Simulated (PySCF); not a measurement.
Vertical ionisation of several complexes

Computed with PySCF 2.14.0, PBE0, def2-SVP on the ligands and scalar-relativistic core potentials on the metal (def2; Stuttgart 1997 for actinides; CRENBL for Ra), no spin-orbit coupling, vacuum. One electron is taken off at the relaxed geometry; the lower of the one or two spin states computed is given. Charges are Mulliken's.

| compound | state | point group | M–first ligand (Å) | ionisation energy (eV) | −ε(HOMO) (eV) | state after | change of charge on M (e) | spin on M after (e) |
| --- | --- | --- | --- | --- | --- | --- | --- | --- |
| [Bi(BH4)2]+ | singlet | C2 | 2.046 | 16.21 | 14.20 | doublet | 0.26 | 0.17 |
| [LuCl2]+ | singlet | C2v | 2.294 | 16.38 | 14.06 | doublet | 0.31 | -0.11 |
| [PbF3(NH3)]+ | singlet | C3 | 1.988 | 18.84 | 16.55 | doublet | 0.17 | -0.11 |
| [Pb(NC)3]+ | singlet | D3h | 2.084 | 15.52 | 14.10 | doublet | 0.08 | 0.03 |
| [CeO(OH)]+ | singlet | Cs | 1.722 | 16.66 | 14.06 | doublet | 0.42 | 0.11 |

Q: What follows for compound [PbSF]+, state singlet, point group C∞v, M–first ligand (Å) 2.262?

A: ionisation energy (eV): 16.34, −ε(HOMO) (eV): 14.14, state after: doublet, change of charge on M (e): 0.37, spin on M after (e): 0.03.

One start shape was tried for each compound. Distances are means of the shortest metal–ligand contacts. Open shells may have lower solutions than those found. Ligands: NC cyanide bound by N.

Run times: 19 timed runs behind this (inputs of 3 to 11 atoms) took 1 s to 2.5 min of wall time each (median 13 s), on 2 threads of various Arm Neoverse and Intel Xeon processors. The hosts were shared with other jobs, which can slow a run.
